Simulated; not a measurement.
Calculated with an electronic-structure code (gas phase, PBE0-D4/def2-TZVP geometries, no zero-point term in ΔE). CBS: MP2 limit from def2 TZ/QZ plus the TZ coupled-cluster correction, frozen cores. DFT in def2-TZVPP. B3LYP here is the variant with VWN-RPA as its local correlation; programs differ in this. def2 core potentials past Kr. For I, Sn outer-core shells are correlated without core-valence functions, which leaves a few kJ/mol of doubt a bond. One conformer a species, not always the lowest.

`COB(O)C(C)C` + `[F][SnH]([F])[I]` → `[CH3][Sn]([F])([F])[I]` + `CC(C)B(O)O`  (formal exchange of groups at a C–O bond)

```csv
level,ΔE (kcal/mol),difference from CCSD(T)/CBS
PBE-D4,-24.8,1.9
PBE0-D4,-25.0,1.7
ωB97X-V,-23.6,3.1
B2PLYP,-25.3,1.4
PBE,-25.1,1.6
r2SCAN,-25.4,1.3
PBE0,-25.2,1.5
B3LYP,-24.2,2.5
HF/def2-TZVPP,-22.4,4.3
MP2/def2-TZVPP,-27.9,-1.2
CCSD/def2-TZVPP,-25.3,1.4
CCSD(T)/def2-TZVPP,-25.6,1.1
HF/def2-QZVPP,-22.2,4.5
MP2/def2-QZVPP,-28.5,-1.8
SCS-MP2/def2-QZVPP,-26.6,0.1
HF/CBS(def2),-22.2,4.5
CCSD(T)/CBS,-26.7,0
```

Largest T1 diagnostic among the species: 0.013.

In def2-TZVPP, CCSD(T) changes the Hartree–Fock value by −3.2 kcal/mol (the triples alone add −0.3 kcal/mol) and MP2 changes it by −5.5 kcal/mol.

CCSD(T)/CBS has its own doubt, a few kJ/mol and more with outer-core shells, so smaller differences from it don't rank the levels.

Wall times of runs on species here (5 to 18 atoms): PBE-D4/def2-TZVPP single point (4 runs), 2.2 to 4.1 s each on 2 to 4 threads, plus one NVIDIA H100 GPU for 2 of the runs; PBE0-D4/def2-TZVP vibrational analysis (2 runs), 81 s to 2.1 min each on 2 to 4 threads. They ran on AMD EPYC 7R13 or Arm Neoverse V2 (where recorded). Some hosts and some GPUs were shared, and the program was a development build.
